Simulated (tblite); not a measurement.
A geometry optimisation, step by step.

Species: C3H13NOSi2.
Bonds: C1–O2, O2–Si3, Si3–C4, C4–N5, N5–C6, N5–Si7. Hydrogens: H8, H9, H10 on C1; H11, H12 on Si3; H13, H14 on C4; H15, H16, H17 on C6; H18, H19, H20 on Si7.

Computed with GFN2-xTB (tblite), gas phase: L-BFGS steps from a force-field or distance-geometry start until the largest atomic force falls under 0.01 eV/Å. 5 of its 213 geometries are shown.

Step 0: E = -640.3879 eV, largest atomic force 1.634 eV/Å
```
atom  x, y, z in Å  |  force x, y, z in eV/Å
C1      3.124   -0.616   -0.324    0.694  -0.896   0.160
O2      2.374    0.274    0.436   -1.143   0.750  -0.834
Si3     1.246    1.173   -0.452    1.047   0.206   0.349
C4     -0.419    1.018    0.375   -0.440   0.979   0.670
N5     -1.371    0.217   -0.349   -1.433  -0.320   0.716
C6     -0.938   -1.135   -0.592    0.220  -0.587  -0.169
Si7    -2.952    0.104    0.473    0.120  -0.343  -0.496
H8      3.588   -0.068   -1.141    0.109  -0.278  -0.255
H9      2.475   -1.434   -0.705    0.477   0.391   0.034
H10     3.944   -1.086    0.276   -0.694   0.458  -0.147
H11     1.574    2.619   -0.457    0.260  -0.348   0.066
H12     1.196    0.767   -1.866    0.069  -0.009   0.153
H13    -0.861    2.052    0.442    0.369  -0.877   0.008
H14    -0.277    0.676    1.422   -0.074   0.033  -0.236
H15     0.013   -1.183   -1.167   -0.472   0.112   0.454
H16    -1.713   -1.629   -1.197    0.273   0.060   0.148
H17    -0.847   -1.703    0.367    0.328   0.128  -0.649
H18    -2.882   -1.105    1.344   -0.133   0.375   0.068
H19    -3.307    1.288    1.246    0.160   0.007  -0.090
H20    -3.974   -0.219   -0.543    0.263   0.159   0.051
```

Step 53: E = -641.0934 eV, largest atomic force 0.085 eV/Å
```
atom  x, y, z in Å  |  force x, y, z in eV/Å
C1      3.277   -0.614   -0.459    0.043  -0.001  -0.001
O2      1.991   -0.204   -0.112    0.014   0.000   0.015
Si3     1.139    1.121   -0.493    0.016   0.010  -0.007
C4     -0.433    0.886    0.562    0.034  -0.015  -0.036
N5     -1.454    0.050   -0.036   -0.020   0.050  -0.037
C6     -0.938   -1.206   -0.515   -0.015   0.022  -0.003
Si7    -3.106    0.191    0.404   -0.038   0.001   0.061
H8      3.770    0.088   -1.132   -0.041   0.033  -0.024
H9      3.220   -1.591   -0.942   -0.003  -0.018  -0.036
H10     3.877   -0.707    0.449    0.019   0.000   0.035
H11     1.877    2.330   -0.111   -0.027   0.046   0.066
H12     0.884    1.241   -1.935   -0.025  -0.044   0.016
H13    -0.872    1.865    0.757    0.008  -0.056  -0.001
H14    -0.135    0.466    1.535    0.007   0.054  -0.006
H15    -0.312   -1.041   -1.396    0.030  -0.025  -0.041
H16    -1.753   -1.869   -0.786   -0.043  -0.015  -0.007
H17    -0.323   -1.692    0.248    0.005  -0.072   0.029
H18    -3.489   -0.525    1.637   -0.022   0.009   0.018
H19    -3.354    1.618    0.612    0.015  -0.029  -0.060
H20    -3.872   -0.393   -0.702    0.043   0.051   0.020
```

Step 106: E = -641.1342 eV, largest atomic force 0.021 eV/Å
```
atom  x, y, z in Å  |  force x, y, z in eV/Å
C1      3.412   -0.442   -0.566   -0.007   0.005   0.003
O2      2.124   -0.198   -0.085   -0.012   0.004   0.004
Si3     1.122    1.038   -0.404   -0.011   0.009  -0.001
C4     -0.403    0.671    0.676    0.004   0.001   0.001
N5     -1.462   -0.050    0.001   -0.002   0.009   0.001
C6     -1.058   -1.357   -0.441   -0.003   0.007   0.001
Si7    -3.100    0.359    0.306   -0.003   0.016   0.004
H8      3.781    0.386   -1.171    0.008   0.009  -0.004
H9      3.402   -1.350   -1.173    0.008   0.001  -0.001
H10     4.082   -0.589    0.284    0.010  -0.009  -0.001
H11     1.735    2.314   -0.009    0.003  -0.006  -0.007
H12     0.790    1.130   -1.830    0.003  -0.006   0.008
H13    -0.812    1.626    1.005    0.000  -0.010   0.002
H14    -0.102    0.128    1.583    0.013   0.006  -0.009
H15    -0.222   -1.273   -1.140    0.002   0.001  -0.008
H16    -1.887   -1.848   -0.944   -0.009  -0.012   0.009
H17    -0.730   -1.986    0.397   -0.006  -0.004   0.009
H18    -3.579    0.085    1.674   -0.016  -0.010  -0.005
H19    -3.216    1.800    0.064    0.018  -0.009   0.005
H20    -3.883   -0.433   -0.640   -0.002  -0.001  -0.010
```

Step 159: E = -641.1502 eV, largest atomic force 0.040 eV/Å
```
atom  x, y, z in Å  |  force x, y, z in eV/Å
C1      3.516   -0.252   -0.598    0.008  -0.015  -0.006
O2      2.250   -0.111   -0.026    0.003  -0.002  -0.015
Si3     1.073    0.920   -0.461   -0.005  -0.002  -0.018
C4     -0.343    0.533    0.755   -0.014   0.013   0.015
N5     -1.468   -0.119    0.118    0.001  -0.015  -0.013
C6     -1.185   -1.473   -0.269    0.007  -0.030  -0.012
Si7    -3.067    0.485    0.210   -0.021   0.016  -0.012
H8      3.922    0.713   -0.909   -0.010  -0.017   0.025
H9      3.462   -0.905   -1.474    0.011   0.024   0.030
H10     4.177   -0.701    0.146   -0.011   0.001  -0.028
H11     1.548    2.304   -0.325   -0.014  -0.006  -0.007
H12     0.655    0.729   -1.856    0.022   0.012   0.014
H13    -0.700    1.473    1.175    0.021  -0.021   0.008
H14     0.015   -0.078    1.595   -0.005   0.015  -0.019
H15    -0.286   -1.506   -0.892   -0.005   0.000   0.014
H16    -2.020   -1.880   -0.834   -0.016   0.015  -0.013
H17    -1.014   -2.120    0.602    0.021   0.024   0.022
H18    -3.840    0.101    1.406    0.007  -0.013   0.023
H19    -2.947    1.943    0.189    0.007  -0.004  -0.010
H20    -3.754   -0.045   -0.969   -0.008   0.003   0.002
```

Step 212: E = -641.1597 eV, largest atomic force 0.010 eV/Å
```
atom  x, y, z in Å  |  force x, y, z in eV/Å
C1      3.550   -0.231   -0.531    0.000   0.005  -0.002
O2      2.244   -0.128   -0.047    0.003  -0.002   0.004
Si3     1.079    0.890   -0.543   -0.007  -0.007   0.001
C4     -0.349    0.549    0.674    0.003   0.002   0.000
N5     -1.486   -0.106    0.061   -0.001   0.006   0.002
C6     -1.214   -1.474   -0.287   -0.005   0.002   0.002
Si7    -3.085    0.475    0.266    0.001   0.000  -0.001
H8      4.059    0.734   -0.484   -0.001  -0.004  -0.002
H9      3.552   -0.573   -1.569   -0.004   0.002  -0.003
H10     4.085   -0.953    0.087   -0.001  -0.003   0.003
H11     1.538    2.282   -0.443    0.003   0.006  -0.003
H12     0.708    0.652   -1.942    0.004  -0.001   0.007
H13    -0.689    1.503    1.073   -0.004  -0.001   0.004
H14     0.006   -0.044    1.528    0.001   0.003  -0.002
H15    -0.328   -1.528   -0.927   -0.002   0.005  -0.002
H16    -2.063   -1.894   -0.822    0.004  -0.005  -0.002
H17    -1.023   -2.088    0.602    0.004  -0.003   0.000
H18    -3.739    0.142    1.547    0.001  -0.003   0.006
H19    -2.995    1.932    0.161    0.005  -0.004  -0.008
H20    -3.858   -0.129   -0.818   -0.004   0.003  -0.003
```

Q: Summarise the path.

A: The energy falls by 0.7718 eV from step 0 to step 212; nine tenths of that is first reached at step 48. It falls at every step. The largest force goes from 1.634 to 0.010 eV/Å. Among the bonds N5–Si7 changes most, from 1.786 to 1.714 Å; the atoms move by 0.796 Å rms after alignment.

Q: Follow the three bonds and two angles with the largest change from start to end.

A: 
```json
{"step": "0", "E above end (eV)": "0.7718", "largest force (eV/Å)": "1.634", "N5–Si7 (Å)": "1.786", "O2–Si3 (Å)": "1.693", "Si3–C4 (Å)": "1.866", "C6–N5–Si7 (°)": "106.6", "C1–O2–Si3 (°)": "114.4"}
{"step": "9", "E above end (eV)": "0.3340", "largest force (eV/Å)": "0.295", "N5–Si7 (Å)": "1.735", "O2–Si3 (Å)": "1.632", "Si3–C4 (Å)": "1.911", "C6–N5–Si7 (°)": "111.9", "C1–O2–Si3 (°)": "124.7"}
{"step": "18", "E above end (eV)": "0.2016", "largest force (eV/Å)": "0.165", "N5–Si7 (Å)": "1.724", "O2–Si3 (Å)": "1.629", "Si3–C4 (Å)": "1.915", "C6–N5–Si7 (°)": "117.0", "C1–O2–Si3 (°)": "132.2"}
{"step": "28", "E above end (eV)": "0.1609", "largest force (eV/Å)": "0.168", "N5–Si7 (Å)": "1.716", "O2–Si3 (Å)": "1.621", "Si3–C4 (Å)": "1.908", "C6–N5–Si7 (°)": "117.7", "C1–O2–Si3 (°)": "135.4"}
{"step": "37", "E above end (eV)": "0.1133", "largest force (eV/Å)": "0.111", "N5–Si7 (Å)": "1.715", "O2–Si3 (Å)": "1.618", "Si3–C4 (Å)": "1.902", "C6–N5–Si7 (°)": "118.2", "C1–O2–Si3 (°)": "136.0"}
{"step": "46", "E above end (eV)": "0.0787", "largest force (eV/Å)": "0.083", "N5–Si7 (Å)": "1.718", "O2–Si3 (Å)": "1.620", "Si3–C4 (Å)": "1.903", "C6–N5–Si7 (°)": "118.6", "C1–O2–Si3 (°)": "132.0"}
{"step": "55", "E above end (eV)": "0.0630", "largest force (eV/Å)": "0.100", "N5–Si7 (Å)": "1.716", "O2–Si3 (Å)": "1.621", "Si3–C4 (Å)": "1.908", "C6–N5–Si7 (°)": "120.1", "C1–O2–Si3 (°)": "131.4"}
{"step": "65", "E above end (eV)": "0.0509", "largest force (eV/Å)": "0.053", "N5–Si7 (Å)": "1.718", "O2–Si3 (Å)": "1.622", "Si3–C4 (Å)": "1.904", "C6–N5–Si7 (°)": "120.5", "C1–O2–Si3 (°)": "130.3"}
{"step": "74", "E above end (eV)": "0.0462", "largest force (eV/Å)": "0.063", "N5–Si7 (Å)": "1.717", "O2–Si3 (Å)": "1.623", "Si3–C4 (Å)": "1.903", "C6–N5–Si7 (°)": "121.1", "C1–O2–Si3 (°)": "129.0"}
{"step": "83", "E above end (eV)": "0.0381", "largest force (eV/Å)": "0.113", "N5–Si7 (Å)": "1.717", "O2–Si3 (Å)": "1.621", "Si3–C4 (Å)": "1.900", "C6–N5–Si7 (°)": "121.8", "C1–O2–Si3 (°)": "128.2"}
{"step": "92", "E above end (eV)": "0.0295", "largest force (eV/Å)": "0.051", "N5–Si7 (Å)": "1.716", "O2–Si3 (Å)": "1.623", "Si3–C4 (Å)": "1.902", "C6–N5–Si7 (°)": "122.7", "C1–O2–Si3 (°)": "128.3"}
{"step": "101", "E above end (eV)": "0.0261", "largest force (eV/Å)": "0.032", "N5–Si7 (Å)": "1.715", "O2–Si3 (Å)": "1.623", "Si3–C4 (Å)": "1.903", "C6–N5–Si7 (°)": "122.9", "C1–O2–Si3 (°)": "129.2"}
{"step": "111", "E above end (eV)": "0.0247", "largest force (eV/Å)": "0.030", "N5–Si7 (Å)": "1.716", "O2–Si3 (Å)": "1.623", "Si3–C4 (Å)": "1.905", "C6–N5–Si7 (°)": "122.4", "C1–O2–Si3 (°)": "130.0"}
{"step": "120", "E above end (eV)": "0.0226", "largest force (eV/Å)": "0.038", "N5–Si7 (Å)": "1.715", "O2–Si3 (Å)": "1.623", "Si3–C4 (Å)": "1.906", "C6–N5–Si7 (°)": "122.0", "C1–O2–Si3 (°)": "129.6"}
{"step": "129", "E above end (eV)": "0.0172", "largest force (eV/Å)": "0.078", "N5–Si7 (Å)": "1.714", "O2–Si3 (Å)": "1.624", "Si3–C4 (Å)": "1.906", "C6–N5–Si7 (°)": "122.4", "C1–O2–Si3 (°)": "128.6"}
{"step": "138", "E above end (eV)": "0.0139", "largest force (eV/Å)": "0.029", "N5–Si7 (Å)": "1.712", "O2–Si3 (Å)": "1.624", "Si3–C4 (Å)": "1.907", "C6–N5–Si7 (°)": "122.9", "C1–O2–Si3 (°)": "128.2"}
{"step": "147", "E above end (eV)": "0.0122", "largest force (eV/Å)": "0.020", "N5–Si7 (Å)": "1.712", "O2–Si3 (Å)": "1.624", "Si3–C4 (Å)": "1.906", "C6–N5–Si7 (°)": "122.9", "C1–O2–Si3 (°)": "128.3"}
{"step": "157", "E above end (eV)": "0.0101", "largest force (eV/Å)": "0.041", "N5–Si7 (Å)": "1.711", "O2–Si3 (Å)": "1.624", "Si3–C4 (Å)": "1.906", "C6–N5–Si7 (°)": "122.3", "C1–O2–Si3 (°)": "128.2"}
{"step": "166", "E above end (eV)": "0.0079", "largest force (eV/Å)": "0.037", "N5–Si7 (Å)": "1.712", "O2–Si3 (Å)": "1.624", "Si3–C4 (Å)": "1.906", "C6–N5–Si7 (°)": "121.6", "C1–O2–Si3 (°)": "127.2"}
{"step": "175", "E above end (eV)": "0.0058", "largest force (eV/Å)": "0.062", "N5–Si7 (Å)": "1.713", "O2–Si3 (Å)": "1.624", "Si3–C4 (Å)": "1.906", "C6–N5–Si7 (°)": "121.6", "C1–O2–Si3 (°)": "126.9"}
{"step": "184", "E above end (eV)": "0.0017", "largest force (eV/Å)": "0.027", "N5–Si7 (Å)": "1.715", "O2–Si3 (Å)": "1.624", "Si3–C4 (Å)": "1.907", "C6–N5–Si7 (°)": "121.9", "C1–O2–Si3 (°)": "127.5"}
{"step": "194", "E above end (eV)": "0.0009", "largest force (eV/Å)": "0.021", "N5–Si7 (Å)": "1.715", "O2–Si3 (Å)": "1.624", "Si3–C4 (Å)": "1.907", "C6–N5–Si7 (°)": "121.7", "C1–O2–Si3 (°)": "127.8"}
{"step": "203", "E above end (eV)": "0.0003", "largest force (eV/Å)": "0.011", "N5–Si7 (Å)": "1.714", "O2–Si3 (Å)": "1.625", "Si3–C4 (Å)": "1.907", "C6–N5–Si7 (°)": "121.7", "C1–O2–Si3 (°)": "127.5"}
{"step": "212", "E above end (eV)": "0.0000", "largest force (eV/Å)": "0.010", "N5–Si7 (Å)": "1.714", "O2–Si3 (Å)": "1.624", "Si3–C4 (Å)": "1.907", "C6–N5–Si7 (°)": "121.9", "C1–O2–Si3 (°)": "127.7"}
```

The cost below is that of the whole relaxation. On Intel Xeon at 2.50 GHz, one thread, shared host with 64 logical CPUs at a one-minute load of 64, this took 6.0 s wall, 5.2 s CPU.
